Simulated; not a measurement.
C2H5BOSe, SMILES `CBOC=[Se]`. The species carries charge 0 and has multiplicity 1. Geometry: relaxed with PBE0-D4/def2-TZVP. It is one conformer, not always the lowest.

```xyz
10

C    -0.097   -0.564   -1.240
B     0.012    0.820   -0.551
O    -0.158    1.035    0.805
C    -0.046    0.205    1.829
Se    1.150   -1.064    2.045
H     0.906   -0.863   -1.569
H    -0.487   -1.368   -0.616
H    -0.696   -0.477   -2.152
H     0.189    1.835   -1.158
H    -0.772    0.439    2.606
```

**Question.** What is the dipole moment at B3LYP/def2-TZVPP? (An estimate is asked.)

**Answer.** Computed: 1.54 D, with components (-1.18, 0.40, -0.90) D in this frame, pointing from negative to positive charge.

**Question.** And with PBE, r2SCAN, ωB97M-V? (Best estimate.)

**Answer.** The calculation gave: PBE 1.48 D, r2SCAN 1.67 D, ωB97M-V 1.55 D.

**Question.** Give the Mulliken charges with B3LYP, ωB97M-V, r2SCAN in def2-TZVPP. (Estimate.)

**Answer.** The calculation gave: 
| atom | B3LYP | ωB97M-V | r2SCAN |
| --- | --- | --- | --- |
| C1 | -0.30 | -0.35 | -0.23 |
| B2 | 0.16 | 0.12 | 0.21 |
| O3 | -0.22 | -0.22 | -0.22 |
| C4 | 0.01 | -0.02 | 0.05 |
| Se5 | -0.13 | -0.10 | -0.15 |
| H6 | 0.11 | 0.13 | 0.09 |
| H7 | 0.10 | 0.11 | 0.07 |
| H8 | 0.11 | 0.12 | 0.08 |
| H9 | 0.02 | 0.06 | -0.01 |
| H10 | 0.14 | 0.14 | 0.11 |

B3LYP here is the variant with VWN-RPA as its local correlation; programs differ in this.

Wall-clock times of runs on this molecule (10 atoms): PBE0-D4/def2-TZVPP single point, 3.2 s; wB97M-V/def2-TZVPP single point, 11 s; PBE0-D4/def2-TZVP relaxation, 34 s. They ran on 4 threads of Intel Xeon Platinum 8175M. The hosts were shared with other jobs. The program was a development build.
